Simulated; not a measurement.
A nucleus of charge 95.6 with 95 electrons, 95 electrons, occupied as [Rn] 5f7 7s2. Calculated with a radial shooting solver on a logarithmic mesh with Libxc functionals: scalar-relativistic Kohn-Sham, r2SCAN, spin-polarised, spherical densities, finite nucleus; open shells are filled with parallel spins first (spin-orbit coupling, left out, can overturn this in heavy ions); meta-GGA in the generalised Kohn-Sham scheme; Fermi nuclear charge, rms radius 5.9048 fm.

Normalised radial functions P(r) = r R(r), r in bohr:

r,6s down,6p up,6p down
0.00137,0.0894,0.0042,0.0040
0.001608,0.0973,0.0054,0.0052
0.001887,0.1053,0.0070,0.0067
0.002215,0.1132,0.0090,0.0086
0.002599,0.1205,0.0115,0.0110
0.00305,0.1271,0.0147,0.0140
0.003579,0.1322,0.0188,0.0179
0.0042,0.1354,0.0239,0.0228
0.004929,0.1358,0.0303,0.0289
0.005784,0.1324,0.0382,0.0364
0.006734,0.1249,0.0473,0.0450
0.007902,0.1115,0.0587,0.0560
0.009274,0.0915,0.0723,0.0689
0.01088,0.0643,0.0879,0.0837
0.01277,0.0295,0.1052,0.1003
0.01499,-0.0122,0.1236,0.1178
0.01759,-0.0590,0.1419,0.1352
0.02064,-0.1074,0.1580,0.1505
0.02422,-0.1523,0.1691,0.1612
0.02842,-0.1866,0.1717,0.1636
0.03335,-0.2018,0.1616,0.1540
0.03914,-0.1895,0.1347,0.1283
0.04593,-0.1435,0.0882,0.0840
0.0539,-0.0633,0.0225,0.0214
0.06325,0.0433,-0.0574,-0.0547
0.07423,0.1570,-0.1398,-0.1333
0.08711,0.2483,-0.2067,-0.1970
0.1022,0.2833,-0.2360,-0.2249
0.12,0.2348,-0.2082,-0.1984
0.1408,0.0980,-0.1153,-0.1098
0.1652,-0.0977,0.0296,0.0283
0.1939,-0.2878,0.1887,0.1799
0.2275,-0.3900,0.3053,0.2910
0.267,-0.3393,0.3232,0.3080
0.3133,-0.1268,0.2137,0.2034
0.3677,0.1805,-0.0033,-0.0036
0.4315,0.4567,-0.2563,-0.2447
0.5063,0.5690,-0.4455,-0.4244
0.5942,0.4413,-0.4818,-0.4574
0.6973,0.0978,-0.3283,-0.3098
0.8182,-0.3470,-0.0199,-0.0164
0.9602,-0.7437,0.3506,0.3356
1.118,-0.9735,0.6613,0.6348
1.312,-1.0206,0.8662,0.8387
1.539,-0.8987,0.9144,0.8968
1.807,-0.6820,0.8245,0.8247
2.12,-0.4493,0.6494,0.6671
2.488,-0.2554,0.4508,0.4780
2.919,-0.1232,0.2757,0.3032
3.426,-0.0506,0.1486,0.1711
4.021,-0.0185,0.0701,0.0884
4.718,-0.0054,0.0287,0.0389
5.537,-0.0012,0.0101,0.0142
6.497,-0.0002,0.0030,0.0043
7.625,0.0000,0.0007,0.0010
8.948,0.0000,0.0001,0.0002
10.5,0.0000,0.0000,0.0000
12.32,0.0000,0.0000,0.0000

6s down: eigenvalue -56.560 eV, 5 radial nodes at r = 0.0143, 0.0595, 0.153, 0.336, 0.723 bohr, <r> = 1.39 bohr, 90 % of the charge inside 1.98 bohr. 6p up: eigenvalue -31.095 eV, 4 radial nodes at r = 0.0565, 0.160, 0.367, 0.826 bohr, <r> = 1.68 bohr, 90 % of the charge inside 2.43 bohr. 6p down: eigenvalue -27.969 eV, 4 radial nodes at r = 0.0565, 0.160, 0.367, 0.825 bohr, <r> = 1.73 bohr, 90 % of the charge inside 2.52 bohr.

Cost: the run behind this took 0.36 s (wall time) on one thread (processor not recorded).
